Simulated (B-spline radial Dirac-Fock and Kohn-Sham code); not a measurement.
## Atomic lawrencium: differential elastic cross section for electrons at 10.7 keV

Method: relativistic (Dirac) partial waves in the static field of the Dirac-Fock atom with Furness-McCarthy exchange, without polarisation or absorption potentials. Computed with a radial B-spline solver.

Input of the calculation (task.json; shells as n, l, electrons):

```json
{"items": [{
  "Z": 103,
  "q": 0,
  "cfg": [[1, 0, 2], [2, 0, 2], [2, 1, 6], [3, 0, 2], [3, 1, 6], [3, 2, 10], [4, 0, 2], [4, 1, 6], [4, 2, 10], [4, 3, 14], [5, 0, 2], [5, 1, 6], [5, 2, 10], [5, 3, 14], [6, 0, 2], [6, 1, 6], [7, 0, 2], [7, 1, 1]],
  "A": 266,
  "rrms": 5.9465,
  "do": "elastic",
  "energies": [[10700.0, 0]],
  "theta": [0, 0.5, 1, 2, 4, 8, 12, 16, 24, 32, 45, 60, 75, 90, 105, 120, 135, 150, 165, 180]
}]}
```

Launch: `python xray2_run.py task.json out`

| θ (°) | dσ/dΩ (Å²/sr) | Sherman function |
| --- | --- | --- |
| 0 | 213 | 0.000 |
| 0.5 | 181 | 0.000 |
| 1 | 121 | 0.000 |
| 2 | 48.5 | 0.000 |
| 4 | 12.8 | 0.000 |
| 8 | 1.98 | -0.001 |
| 12 | 0.609 | -0.003 |
| 16 | 0.275 | -0.003 |
| 24 | 0.0848 | 0.015 |
| 32 | 0.0363 | 0.036 |
| 45 | 0.0141 | -0.037 |
| 60 | 0.00744 | -0.130 |
| 75 | 0.00487 | 0.054 |
| 90 | 0.00287 | 0.340 |
| 105 | 0.00150 | 0.337 |
| 120 | 0.00143 | -0.339 |
| 135 | 0.00279 | -0.430 |
| 150 | 0.00494 | -0.260 |
| 165 | 0.00685 | -0.117 |
| 180 | 0.00761 | 0.000 |

The total elastic cross section is 1.12 Å², the first transport cross section 0.0570 Å² and the second, weighted with (3/2) sin²θ, 0.0837 Å². The mean deflection is ⟨1 − cos θ⟩ = 0.0507, and 1.5 % of the collisions scatter beyond 90°.

On this grid of angles the cross section has a minimum near 120°.
